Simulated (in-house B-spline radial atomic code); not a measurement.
Orbital energies and mean radii along the 55-electron series, configuration [Kr] 4d10 4f9. The effective charge is n√(-2ε), a non-relativistic measure. Computed with a radial B-spline atomic code at the basis-set limit: Dirac-Hartree-Fock, average of the configuration, finite nuclei.

For ions that NIST doesn't list, the configuration is carried over from the isoelectronic series.

| ion | Z | energy of 3d5/2 (Eh) | mean radius of 3d5/2 (bohr) | energy of 4p3/2 (Eh) | mean radius of 4p3/2 (bohr) | energy of 4d5/2 (Eh) | mean radius of 4d5/2 (bohr) | energy of 4d3/2 (Eh) | mean radius of 4d3/2 (bohr) | effective charge of 3d5/2 |
| --- | --- | --- | --- | --- | --- | --- | --- | --- | --- | --- |
| No47+ | 102 | -248.89 | 0.12316 | -121.52 | 0.29248 | -106.64 | 0.29205 | -109.76 | 0.28273 | 66.932 |
| Lr48+ | 103 | -256.31 | 0.1217 | -125.68 | 0.28841 | -110.43 | 0.28787 | -113.72 | 0.27851 | 67.924 |
| Rf49+ | 104 | -263.85 | 0.12028 | -129.91 | 0.28443 | -114.29 | 0.28381 | -117.75 | 0.27441 | 68.915 |
| Db50+ | 105 | -271.5 | 0.11889 | -134.22 | 0.28055 | -118.21 | 0.27986 | -121.85 | 0.27042 | 69.907 |
| Sg51+ | 106 | ? | ? | ? | ? | ? | ? | ? | ? | ? |
| Bh52+ | 107 | -287.12 | 0.1162 | -143.04 | 0.27308 | -126.24 | 0.27227 | -130.26 | 0.26275 | 71.89 |
| Hs53+ | 108 | -295.09 | 0.11489 | -147.56 | 0.26948 | -130.36 | 0.26863 | -134.58 | 0.25906 | 72.881 |
| Mt54+ | 109 | -303.18 | 0.11362 | -152.16 | 0.26596 | -134.54 | 0.26508 | -138.96 | 0.25547 | 73.873 |
| Ds55+ | 110 | -311.37 | 0.11237 | -156.82 | 0.26252 | -138.78 | 0.26162 | -143.42 | 0.25196 | 74.864 |
| Rg56+ | 111 | ? | ? | ? | ? | ? | ? | ? | ? | ? |
| Cn57+ | 112 | -328.08 | 0.10996 | -166.38 | 0.25589 | -147.46 | 0.25496 | -152.55 | 0.24521 | 76.847 |
| Fl59+ | 114 | -345.23 | 0.10764 | -176.22 | 0.24955 | -156.39 | 0.24862 | -161.98 | 0.23878 | 78.83 |
| Mc60+ | 115 | -353.97 | 0.10651 | -181.26 | 0.24648 | -160.95 | 0.24557 | -166.8 | 0.23567 | 79.821 |
| Lv61+ | 116 | -362.81 | 0.10541 | -186.36 | 0.24349 | -165.58 | 0.24259 | -171.69 | 0.23264 | 80.812 |
| Ts62+ | 117 | ? | ? | ? | ? | ? | ? | ? | ? | ? |
| Og63+ | 118 | -380.82 | 0.10327 | -196.8 | 0.23768 | -175.03 | 0.23683 | -181.7 | 0.22678 | 82.794 |

(1) Fill in the row of Sg51+.

(2) Fill in the row of Rg56+.

(3) Fill in the row of Ts62+.

(4) How does the screening of 3d5/2 change?

## Answers

(1) energy of 3d5/2 (Eh): -279.25; mean radius of 3d5/2 (bohr): 0.11753; energy of 4p3/2 (Eh): -138.59; mean radius of 4p3/2 (bohr): 0.27677; energy of 4d5/2 (Eh): -122.19; mean radius of 4d5/2 (bohr): 0.27601; energy of 4d3/2 (Eh): -126.02; mean radius of 4d3/2 (bohr): 0.26654; effective charge of 3d5/2: 70.898.

(2) energy of 3d5/2 (Eh): -319.67; mean radius of 3d5/2 (bohr): 0.11115; energy of 4p3/2 (Eh): -161.56; mean radius of 4p3/2 (bohr): 0.25917; energy of 4d5/2 (Eh): -143.08; mean radius of 4d5/2 (bohr): 0.25825; energy of 4d3/2 (Eh): -147.95; mean radius of 4d3/2 (bohr): 0.24855; effective charge of 3d5/2: 75.856.

(3) energy of 3d5/2 (Eh): -371.76; mean radius of 3d5/2 (bohr): 0.10433; energy of 4p3/2 (Eh): -191.55; mean radius of 4p3/2 (bohr): 0.24055; energy of 4d5/2 (Eh): -170.27; mean radius of 4d5/2 (bohr): 0.23968; energy of 4d3/2 (Eh): -176.66; mean radius of 4d3/2 (bohr): 0.22967; effective charge of 3d5/2: 81.803.

(4) Z less the effective charge goes from 35.07 at Z = 102 to 35.21 at Z = 118.

Timing: 16 timed runs behind this took 0.73 to 1.4 s of wall time each (median 0.9 s), on one thread (processor not recorded).
